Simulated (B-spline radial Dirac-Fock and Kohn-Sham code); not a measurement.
Binding energies of Np¹⁹⁺

System: Np¹⁹⁺, [Xe] 4f14 5d6; nuclear rms radius 5.7436 fm (A = 237).

Calculated with a B-spline atomic structure program, using Dirac-Fock energy differences between relaxed states, corrected for Breit and QED terms. Correlation energy is missing from these numbers. Energies are counted from the vacuum level.

All terms are in eV, carry their sign (relaxation lowers the binding energy) and add up to the binding energy; ⟨r⟩ is the mean radius of the orbital in the initial state.

```csv
subshell,−ε (Koopmans),relaxation,Breit,self-energy,vacuum polarisation,binding energy,⟨r⟩ (bohr)
1s,119943.0,-95.76,-498.48,-356.63,90.51,119082.7,0.013
2s,23009.9,-53.64,-62.26,-58.71,14.38,22849.6,0.056
2p1/2,22184.0,-59.50,-102.94,-5.43,1.75,22017.8,0.045
2p3/2,18140.1,-53.26,-54.59,-5.41,-0.42,18026.4,0.055
3s,6209.8,-26.77,-12.46,-13.82,3.37,6160.1,0.145
3p1/2,5835.1,-28.35,-20.95,-1.64,0.45,5784.6,0.136
3p3/2,4890.6,-25.00,-10.39,-1.44,-0.13,4853.6,0.154
3d3/2,4301.8,-28.67,-9.21,0.86,-0.15,4264.6,0.133
3d5/2,4112.7,-27.56,-6.11,0.38,-0.14,4079.3,0.139
4s,1925.9,-8.72,-2.98,-3.71,0.91,1911.4,0.314
4p1/2,1755.2,-8.89,-5.05,-0.37,0.12,1741.0,0.312
4p3/2,1503.3,-7.31,-2.20,-0.33,-0.04,1493.4,0.347
4d3/2,1230.6,-7.70,-1.66,0.25,-0.05,1221.4,0.343
4d5/2,1183.9,-7.21,-0.91,0.14,-0.04,1175.9,0.354
4f5/2,825.3,-7.99,-0.15,0.22,-0.03,817.4,0.341
4f7/2,813.1,-7.74,0.18,0.18,-0.03,805.7,0.346
5s,724.3,-1.39,-0.79,-0.99,0.25,721.3,0.641
5p1/2,651.7,-1.35,-1.26,-0.09,0.03,649.0,0.660
5p3/2,585.8,-1.03,-0.53,-0.07,-0.01,584.1,0.722
5d,471.5,-0.83,-0.23,0.05,-0.01,470.5,0.792
```

For the deepest level, K (1s), the Breit terms make up -0.419 % of the binding energy, QED -0.223 % and orbital relaxation -0.080 %.

Spin-orbit splittings: 2p 3991.4 eV, 3p 931.0 eV, 3d 185.4 eV, 4p 247.5 eV, 4d 45.51 eV, 4f 11.63 eV, 5p 64.87 eV.

Going to the tabulated ground configuration of the next ion removes an electron from O4,5 (5d), computed at 470.5 eV. NIST lists 466 ± 4 eV as the ionisation energy of this species (theoretical), -4.50 eV from the computed value. Where a p, d or f shell is open in either ion the computed value averages over both j values and all terms, while the table refers to the lowest levels; that difference holds spin-orbit splitting (largest in heavy or highly charged ions), term energies where several electrons share open shells, and correlation, and it can reach 10 % or more.
